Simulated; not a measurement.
Values are calculated unless marked as measured or tabulated.
The protactinium ion Pa+ is in [Rn] 5f2 7s2. Level of theory: scalar-relativistic Kohn-Sham, PBEsol, spin-polarised, spherical densities, finite nucleus; Fermi nuclear charge, rms radius of each element as measured or else 0.836 A^(1/3) + 0.57 fm (a radial shooting solver on a logarithmic mesh with Libxc functionals). Open shells are filled with parallel spins first. One electron is removed from 6s, 7s, 6p, 5f in turn, with full relaxation. Which removal costs least, and what does each cost?

Answer. 7s 12.175 eV; 5f 15.797 eV; 6p 33.890 eV; 6s 57.809 eV. The 7s electron leaves first. A further rearrangement lowers the ion to [Rn] 5f3, 12.089 eV above the parent.

Run times: 6 timed runs behind this took 0.31 to 0.33 s of wall time each (median 0.32 s), on one thread (processor not recorded).
